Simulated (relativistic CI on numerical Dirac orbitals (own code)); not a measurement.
**Radial parameters of Lr76+**

Computed by Dirac-Coulomb-Breit CI, separate exchange-only KLI orbitals for each configuration, a model potential for QED, unscaled Slater integrals (own radial code, finite nucleus).

Slater integrals F^k, G^k are unscaled and averaged over j, outside the closed core [Ne]; ζ comes from projecting the Hamiltonian with its Breit term on Σ l·s of the shell.

- 3s²3p⁶3d⁹: ζ(3d) = 1.0382e+06 cm⁻¹; <r>(3d) = 0.1153, <r^2>(3d) = 0.01543 (bohr units).
- 3s²3p⁵3d¹⁰: ζ(3p) = 9.1695e+06 cm⁻¹; <r>(3p) = 0.1249, <r^2>(3p) = 0.01829 (bohr units).
- 3s²3p⁶3d⁸4s: F^2(3d,3d) = 886310, F^4(3d,3d) = 571930, ζ(3d) = 1.0481e+06, G^2(3d,4s) = 105320 cm⁻¹; <r>(3d) = 0.1149, <r^2>(3d) = 0.01531, <r>(4s) = 0.2358, <r^2>(4s) = 0.06293 (bohr units).

Problem. Give the Racah parameters of the d shell in 3s²3p⁶3d⁸4s.

Solution. B = F²/49 − 5F⁴/441 = 11603 cm⁻¹ and C = 35F⁴/441 = 45391 cm⁻¹.

Averages of the first 10 configurations, taken without configuration mixing, which lowers the lowest level and can move excited configurations by several eV; other configurations of the list can lie among them:

```json
{"Configuration": "3s²3p⁶3d⁹", "Parity": "even", "States": "10", "Average energy above the lowest level (eV)": "129.6"}
{"Configuration": "3s²3p⁵3d¹⁰", "Parity": "odd", "States": "6", "Average energy above the lowest level (eV)": "1496.0"}
{"Configuration": "3s3p⁶3d¹⁰", "Parity": "even", "States": "2", "Average energy above the lowest level (eV)": "3051.3"}
{"Configuration": "3s²3p⁶3d⁸4s", "Parity": "even", "States": "90", "Average energy above the lowest level (eV)": "3744.7"}
{"Configuration": "3s²3p⁶3d⁸4p", "Parity": "odd", "States": "270", "Average energy above the lowest level (eV)": "4335.1"}
{"Configuration": "3s²3p⁴3d¹⁰4s", "Parity": "even", "States": "30", "Average energy above the lowest level (eV)": "6464.5"}
{"Configuration": "3s²3p⁶3d⁸4d", "Parity": "even", "States": "450", "Average energy above the lowest level (eV)": "4855.3"}
{"Configuration": "3s²3p⁵3d⁹4s", "Parity": "odd", "States": "120", "Average energy above the lowest level (eV)": "5098.3"}
{"Configuration": "3s²3p⁶3d⁸4f", "Parity": "odd", "States": "630", "Average energy above the lowest level (eV)": "5166.8"}
{"Configuration": "3s²3p⁴3d¹⁰4p", "Parity": "odd", "States": "90", "Average energy above the lowest level (eV)": "7055.9"}
```

Run time: the calculation behind this took 0.5 s of wall time on one thread (processor not recorded).
